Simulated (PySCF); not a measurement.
Mean harmonic wavenumber (cm⁻¹) of eight halogen compounds: PBE-D3(BJ) beside PBE0-D3(BJ), computed with PySCF for isolated molecules in the bases named; differences from unrounded values. The eight are the first of their class met in an unordered collection, after screening for sound electronic states; none was chosen by its value. Each level has its own optimised geometry.

| molecule | basis | PBE0-D3(BJ) | PBE-D3(BJ) | difference |
|---|---|---|---|---|
| (2R)-1,1-difluoro-2-methylcyclopropane (C₄H₆F₂), SMILES C[C@@H]1CC1(F)F | def2-SVP | 1380 | 1330 | -50 |
| C4H5Br, SMILES C1(CCC=1)Br | def2-SVP | 1419 | 1369 | -50 |
| C3H4BrF, SMILES F[C@@H]1C[C@H]1Br | def2-SVP | 1344 | 1292 | -52 |
| C4H6F2, SMILES F[C@H]1C[C@@H](F)C1 | def2-SVP | 1408 | 1357 | -52 |
| 1-bromo-2,2-dichloro-1-fluoroethene (C2BrCl2F), SMILES FC(Br)=C(Cl)Cl | def2-SVP | 614 | 580 | -33 |
| C4H6F2, SMILES F[C@H]1CC[C@@H]1F | def2-SVP | 1410 | 1358 | -51 |
| C4H7Cl, SMILES CC/C=C\Cl | def2-SVP | 1465 | 1417 | -48 |
| 3,3-difluoro-2-methylprop-1-ene (C4H6F2), SMILES C=C(C)C(F)F | def2-SVP | 1377 | 1327 | -50 |

PBE-D3(BJ) lies below PBE0-D3(BJ) in 8 and above it in 0 of the eight; the mean signed difference is -48 and the largest -52 cm⁻¹.
